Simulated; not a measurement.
Reactions of `BCBS`.

Program: an electronic-structure code. Geometries: PBE0-D4/def2-TZVP. ΔE: electronic, gas phase. CBS: MP2 limit from def2 TZ/QZ plus the TZ coupled-cluster correction, frozen cores. This one scheme is used for every species. DFT in def2-TZVPP. For Ga, Ge outer-core shells are correlated without core-valence functions, which leaves a few kJ/mol of doubt a bond. Scalar relativity is left out up to krypton. Each species was taken in one conformer, which may not be the lowest.

| reaction | PBE-D4 (kJ/mol) | CCSD(T)/CBS(def2) (kJ/mol) |
| --- | --- | --- |
| `BCBS` + `[CH3][GaH][SiH3]` → `[BH2][GaH][SiH3]` + `CCBS` | 66 | 69 |
| `BCBS` + `[OH][GeH3]` → `B[O][GeH3]` + `CBS` | -126 | -130 |
| `BCBS` + `CCO` → `CCOBS` + `BC` | -104 | -109 |
| `BCBS` + `CC` → `CCCBS` + BH₃ | 80 | 69 |

Largest T1 diagnostic: 0.014, for `[BH2][GaH][SiH3]`.

Wall times of runs on species here: PBE0-D4/def2-TZVP vibrational analysis (11 runs), 3.5 s to 5.5 min each. They ran on 2 to 4 threads of various Arm Neoverse and Intel Xeon processors (where recorded). Some shared hosts; development build.
